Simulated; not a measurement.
Problem. The table gives one normalised radial function P(r) = r R(r) of At7+ in [Kr] 4d10 4f14 5s2 5p5 5d10 6s1 (r in bohr). Method: scalar-relativistic Kohn-Sham, LDA (Slater exchange, Perdew-Wang correlation), spin-polarised, spherical densities, finite nucleus; open shells are filled with parallel spins first (spin-orbit coupling, left out, can overturn this in heavy ions); Fermi nuclear charge, rms radius 5.5391 fm; computed with a radial shooting solver on a logarithmic mesh with Libxc functionals.

r         P
0.001217   0.0595
0.001624   0.0715
0.002165   0.0846
0.002888   0.0980
0.003852   0.1100
0.005138   0.1181
0.006853   0.1183
0.00914    0.1054
0.01219    0.0737
0.01626    0.0194
0.02169   -0.0547
0.02892   -0.1325
0.03858   -0.1803
0.05145   -0.1530
0.06862   -0.0248
0.09153    0.1591
0.1221     0.2579
0.1628     0.1242
0.2172    -0.1923
0.2896    -0.3618
0.3863    -0.0969
0.5152     0.3900
0.6872     0.5060
0.9166    -0.0089
1.222     -0.7048
1.63      -0.9482
2.175     -0.6460
2.9       -0.2378
3.869     -0.0427
5.16      -0.0031

Which n and l does it have? It may be an empty orbital.

Solution. n = 6, l = 0: the number of nodes gives n - l - 1 = 5, the rise at small r (about r^(l+1), flatter next to the nucleus through relativity) gives l, and the extent must fit the shell. The curve is that of 6s down; the table hardly tells the two spins apart. 6s down (empty): eigenvalue -96.726 eV, 5 radial nodes at r = 0.0176, 0.0715, 0.184, 0.409, 0.913 bohr, <r> = 1.67 bohr, 90 % of the charge inside 2.33 bohr.

The calculation behind this needed 0.21 s (wall time) on one thread (processor not recorded).
